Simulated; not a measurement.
Input (B2PLYP/def2-TZVPD):

Input:
```yaml
crystal:
  periodic: [false, false, false]
  atoms:
    - {symbol: Hg, position_ang: [0.00000000, 0.00000000, 0.00000000]}
    - {symbol: Br, position_ang: [-0.00000000, -0.00000000, -2.42372149]}
    - {symbol: Br, position_ang: [0.00000000, 0.00000000, 2.42372149]}
basis:
  gaussian:
    orbitals: def2-TZVPD
hamiltonian:
  xc: {name: B2PLYP}
total_charge: 1
magnetization: {spin_polarized: true, initial_magnetization: 1}
correlation: {electrons: outside_noble_gas}
```

Output:

```
Functional definition: B2PLYP
integrals: 0.26 GiB planned
1101 factors; integrals over basis functions are off by at most 7.1e-4 eV
mean field: 1.53 GiB planned
mean field evaluation 1: about -144224.3557 eV, gradient 1.9e1 eV
mean field evaluation 2: about -144224.5454 eV, gradient 1.9e1 eV
mean field evaluation 4: about -144226.5571 eV, gradient 1.3e0 eV
mean field evaluation 8: about -144226.5744 eV, gradient 2.8e-2 eV
mean field evaluation 16: about -144226.5744 eV, gradient 2.0e-4 eV
mean field evaluation 32: about -144224.3557 eV, gradient 1.9e1 eV
mean field evaluation 64: about -144226.5863 eV, gradient 1.4e-1 eV
mean field -144226.59011066 eV, -5300.2294262727 hartree, gradient 2.8e-6 eV, S^2 0.758638; 8 other end points of the search recorded, 0 dependent functions left out
32 core orbitals not correlated
reference -144226.59026185 eV, -5300.2294318288 hartree; 13, 12 occupied and 115, 116 virtual orbitals, 1101 factors
second order -20.69117887 eV of doubles, -0.00000000 eV of singles
Total energy: -144232.17688014 eV, -5300.4347362644 hartree
```

The spin state was set by rule; other spins were not relaxed.
